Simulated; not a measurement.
`C[Se]BCF` + `[SH][SnH2][Cl]` → `FC[S][SnH2][Cl]` + `B[Se]C`  (substitution at a C–B bond)

Computed with an electronic-structure code on PBE0-D4/def2-TZVP structures; ΔE is electronic, products minus reactants. CBS: MP2 limit from def2 TZ/QZ plus the TZ coupled-cluster correction, frozen cores. DFT in def2-TZVPP. B3LYP here is the variant with VWN-RPA as its local correlation; programs differ in this. Elements past krypton have def2 core potentials. For Se, Sn outer-core shells are correlated without core-valence functions, which leaves a few kJ/mol of doubt a bond. Scalar relativity is left out up to krypton. Each species was taken in one conformer, which may not be the lowest.

| level | ΔE (kJ/mol) |
| --- | --- |
| B2PLYP | 35.9 |
| B3LYP | 38.2 |
| HF/def2-TZVPP | 43.7 |
| MP2/def2-TZVPP | 33.1 |
| HF/def2-QZVPP | 43.7 |
| HF/CBS(def2) | 43.7 |
| MP2/CBS(def2) | 31.1 |
| CCSD/CBS(def2) | 36.5 |

Question: What does CCSD(T)/CBS give? (An estimate is asked.)

Answer: the program gave: +33.3 kJ/mol. The listed levels differ from it by 2.6, 4.9, 10.4, -0.2, 10.4, 10.4, -2.2, 3.2 kJ/mol.

Largest T1 diagnostic among the species: 0.013.

From PBE to PBE0 (25 % exact exchange), in def2-TZVPP and without D4, ΔE moves by +3.7 kJ/mol. In def2-TZVPP, CCSD(T) changes the Hartree–Fock value by −8.5 kJ/mol (the triples alone add −3.2 kJ/mol) and MP2 changes it by −10.7 kJ/mol. The D4 term adds −4.9 kJ/mol with B3LYP and −2.6 kJ/mol with PBE0; it sums over pairs of atoms, weighted by their polarisabilities, and B3LYP, whose exchange is more repulsive, gets the larger term.

CCSD(T)/CBS has its own doubt, a few kJ/mol and more with outer-core shells, so smaller differences from it don't rank the levels.

Wall times of runs on species here (6 to 11 atoms): PBE0-D4/def2-TZVPP single point (4 runs), 2.3 to 7 s each on 2 to 4 threads; MP2/def2-QZVPP single point (3 runs), 10 to 37 s each on 2 to 4 threads; PBE0-D4/def2-TZVP relaxation (4 runs), 20 to 91 s each on 2 to 4 threads; CCSD(T)/def2-TZVPP single point (4 runs), 6 s to 8 min each on 2 to 4 threads, plus one NVIDIA H100 GPU for one of the runs. They ran on Arm Neoverse N1 or Arm Neoverse V1 (where recorded). Some hosts and some GPUs were shared, so the times are rough. The program was a development build.
